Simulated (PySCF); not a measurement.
Z-matrix (Å, degrees):
```
C
H 1 1.1013
H 1 1.1046 2 108.91
H 1 1.1046 2 108.90 3 -115.67
Si 1 1.8975 2 111.88 4 -122.14
Cl 5 2.1073 1 97.99 2 -179.94
```
Charge 0, multiplicity 1.

Task: What HOMO–LUMO gap, LUMO and total energy does ωB97X-D3(BJ)/def2-TZVP // PBE0-D3(BJ)/def2-SVP (PySCF 2.14.0) give?

Result: 
```json
{
  "HOMO–LUMO gap": "8.55 eV",
  "LUMO": "-0.49 eV",
  "total_energy": "-789.6998 Ha"
}
```
